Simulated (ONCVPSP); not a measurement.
## Before and after: ONCV potential for francium

ONCVPSP 4.0.1 input, shortened (lines: element, Z, core and valence counts, functional; n l f; lmax; l rc ep ncon nbas qcut; lloc lpopt rc5 dvloc0; l nproj debl; icmod fcfact rcfact), PBE, scalar-relativistic:

```
  Fr 87.00   13    3        4      upf
    1    0    2.00
    2    0    2.00
    2    1    6.00
    3    0    2.00
    3    1    6.00
    3    2   10.00
    4    0    2.00
    4    1    6.00
    4    2   10.00
    4    3   14.00
    5    0    2.00
    5    1    6.00
    5    2   10.00
    6    0    2.00
    6    1    6.00
    6    2    1.00
    2
    0    2.95    0.00    4    8    4.40
    1    3.55    0.00    4    7    3.00
    2    4.00    0.00    3    6    2.40
    4    5    1.95    2.00
    0    2    3.90
    1    3    2.00
    2    1    3.00
    3    4.00    1.60
```

Change: s: qcut 5.3.

Cutoffs: the cutoffs (Ha) at which the residual kinetic energy of the hardest occupied pseudo-wave falls to 1 and 0.1 mHa per electron; they do not see the model core or the augmentation charge, which bear on the density cutoff. Errors are all-electron minus pseudo energies relative to the spin-unpolarised reference configuration.

Predict the effect on cutoff, ghosts and configuration errors.

The potential gets harder (5.9 Ha and 7.2 Ha → 7.3 Ha and 9.0 Ha); of the 3 tests that both files solve, the error grows in 0 and shrinks in 2 by more than 15 % and 0.3 meV (median size 20.8 → 4.3 meV); the range in which the s phases agree widens (upper end 0.0 → 3.6); neither file shows a bound ghost. The waves are optimised to have the least kinetic energy above qcut, so the cutoff follows it (qcut²/2 in Ha).

| quantity | base | changed |
| --- | --- | --- |
| cutoff, loose | 5.9 Ha | 7.3 Ha |
| cutoff, tight | 7.2 Ha | 9.0 Ha |
| loose cutoff by channel | s 5.9 Ha, p 3.2 Ha, d 2.1 Ha | s 7.3 Ha, p 3.2 Ha, d 2.1 Ha |
| bound ghosts | none | none |
| GHOST(+) flags under 300 eV | s at 104.7 eV, p at 149.8 eV | s at 127.4 eV, p at 149.8 eV |
| tests with a reliable result | 3 of 4 | 3 of 4 |
| error for 6s2 6p6 6d0 7s1, meV [ΔE -1.93 eV] | +31 | +5.8 |
| error for 6s2 6p6 6d0, meV [ΔE 2.11 eV] | -1.6 | -1.5 |
| error for 6s2 6p6 6d0 7s0.5, meV [ΔE -0.39 eV] | +21 | +4.3 |
| s: phases at 3.00 bohr within 0.05 rad from the reference energy up to (Ha; the scan ends near 5) | 0.0 | 3.6 |
| p: phases at 3.59 bohr within 0.05 rad from the reference energy up to (Ha; the scan ends near 5) | to the end of the scan | to the end of the scan |
| d: phases at 4.05 bohr within 0.05 rad from the reference energy up to (Ha; the scan ends near 5) | 1.9 | 1.9 |
| rms error of d²Exc/dni dnj with the model core, mHa | 2.27 | 2.26 |

Run times: two timed runs behind this took 5 s of wall time each, on one thread (processor not recorded).
